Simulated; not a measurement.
Reactions of `C=NB(F)Br`.

Gas-phase electronic energies from the program, PBE0-D4/def2-TZVP geometries. CCSD(T)/CBS is the MP2 limit (def2-TZVPP, def2-QZVPP) plus CCSD(T) − MP2 in def2-TZVPP, frozen cores. This one scheme is used for every species. Double bonds are as drawn, so ΔE can hold a change between cis and trans. For Br, Ge outer-core shells are correlated without core-valence functions, which leaves a few kJ/mol of doubt a bond. Scalar relativity is left out up to krypton. Each species was taken in one conformer, which may not be the lowest.

| reaction | CCSD(T)/CBS(def2) (kcal/mol) |
| --- | --- |
| `C=NB(F)Br` + `C[O][GeH3]` → `COB(F)Br` + `C=[N][GeH3]` | -10.7 |
| `C=NB(F)Br` + H–F → `FB(F)Br` + `C=N` | ? |
| `C=NB(F)Br` + `F/C=C/[SiH3]` → `FBBr` + `C=N/C(F)=C/[SiH3]` | ? |
| `C=NB(F)Br` + SiH₄ → `C=NB(F)[SiH3]` + HBr | ? |
| `C=NB(F)Br` + `NB(O)Cl` → `C=NB(O)F` + `NB(Cl)Br` | -0.9 |
| `C=NB(F)Br` + NH₃ → `NB(F)Br` + `C=N` | -11.5 |
| `C=NB(F)Br` + H–F → `C=NB(F)F` + HBr | -14.4 |
| `C=NB(F)Br` + `NC(N)(F)F` → `NB(F)Br` + `C=NC(N)(F)F` | -11.3 |
| `C=NB(F)Br` + H₂ → `FBBr` + `C=N` | 12.2 |
| `C=NB(F)Br` + H₂O → `OB(F)Br` + `C=N` | -14.3 |

Q: Fill in the missing values. (An estimate is asked.)

A: the program gave: `C=NB(F)Br` + H–F → `FB(F)Br` + `C=N`: -14.8 kcal/mol; `C=NB(F)Br` + `F/C=C/[SiH3]` → `FBBr` + `C=N/C(F)=C/[SiH3]`: +20.8 kcal/mol; `C=NB(F)Br` + SiH₄ → `C=NB(F)[SiH3]` + HBr: +20.8 kcal/mol.

Largest T1 diagnostic: 0.015, for `C=NB(F)[SiH3]`.

Wall times of runs on species here (2 to 12 atoms): PBE0-D4/def2-TZVPP single point (24 runs), 0.05 to 3.6 s each; MP2/def2-QZVPP single point (16 runs), 6.5 to 32 s each; PBE0-D4/def2-TZVP relaxation (24 runs), 0.15 to 61 s each; PBE0-D4/def2-TZVP vibrational analysis (21 runs), 0.15 s to 2.1 min each. They ran on 2 to 4 threads of various AMD EPYC, Arm Neoverse and Intel Xeon processors (where recorded). Some hosts were shared, and the program was a development build.
